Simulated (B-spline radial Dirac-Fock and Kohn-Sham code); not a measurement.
Binding energies of Am⁺ in different valence configurations

The computed values come from a radial B-spline solver: Dirac-Fock ΔSCF + Breit + QED. No correlation.

Reference: the tabulated ground configuration [Rn] 5f7 7s1, with 2s 23823.1 eV, 3s 6150.0 eV, 3p1/2 5759.3 eV, 4p1/2 1459.3 eV, 4f5/2 472.6 eV, 4f7/2 459.5 eV, Kα1 106460.0 eV, Kβ1 120261.0 eV, Lα1 14615.4 eV, Lβ2 17672.4 eV.

Shifts from the reference in eV.

```tsv
configuration	average energy	2s	3s	3p1/2	4p1/2	4f5/2	4f7/2	Kα1	Kβ1	Lα1	Lβ2
[Rn] 5f8	+4.42	-6.36	-6.67	-6.64	-6.66	-6.60	-6.61	+0.37	+0.68	+0.27	+0.27
[Rn] 5f7 7p1	+3.39	+1.46	+1.46	+1.46	+1.47	+1.46	+1.46	+0.02	+0.02	0.00	0.00
[Rn] 5f5 6d2 7s1	+4.82	+11.29	+12.16	+12.09	+12.08	+11.92	+11.92	-0.73	-1.57	-0.76	-0.70
[Rn] 5f7 6d1	+2.25	-1.48	-1.46	-1.46	-1.45	-1.44	-1.44	+0.08	+0.06	-0.03	-0.05
```
